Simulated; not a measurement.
Valence configurations of neutral rutherfordium (all share [Rn]). All-electron calculation, scalar-relativistic Kohn-Sham, PBE, spin-polarised, spherical densities, point nucleus; open shells are filled with parallel spins first (spin-orbit coupling, left out, can overturn this in heavy ions). Program: a radial shooting solver on a logarithmic mesh with Libxc functionals. Energies are relative to 5f14 6d2 7s2; eigenvalues in eV for spin up.

| valence | E (eV) | moment (Bohr magnetons) | e(5f) | e(6d) | e(7p) | e(7s) |
|---|---|---|---|---|---|---|
| 5f14 6d2 7s2 | 0.000 | 2 | -17.383 | -2.484 | - | -6.228 |
| 5f14 6d2 7s1 7p1 | 3.669 | 4 | -19.037 | -4.020 | -2.269 | -7.646 |
| 5f13.5 6d2 7s2 7p0.5 | 8.780 | 3 | -21.554 | -4.011 | -1.887 | -7.298 |
| 5f14 6d3 7s1 | 2.336 | 4 | -16.446 | -2.366 | - | -6.289 |
| 5f14 7s2 7p2 | 4.023 | 2 | -23.357 | - | -3.195 | -9.080 |
| 5f13 6d3 7s2 | 16.551 | 4 | -22.714 | -3.556 | - | -6.753 |
| 5f13 6d2 7s1 7p2 | 23.598 | 6 | -27.446 | -7.094 | -3.210 | -9.642 |
| 5f12 6d4 7s1 7p1 | 40.255 | 8 | -29.774 | -6.247 | -2.353 | -8.629 |
| 5f14 6d1.5 7s2 7p0.5 | 0.669 | 2 | -18.811 | -3.394 | -1.839 | -6.974 |
| 5f12 6d3 7s2 7p1 | 40.400 | 6 | -31.467 | -6.921 | -2.476 | -8.911 |

NIST lists [Rn] 5f14 6d2 7s2 as the ground configuration; this level of theory agrees among the configurations tried. The energies are those of spherical high-spin densities, not of single terms.

Time and hardware: 10 timed runs behind this took 0.44 to 0.49 s of wall time each (median 0.46 s), on one thread (processor not recorded).
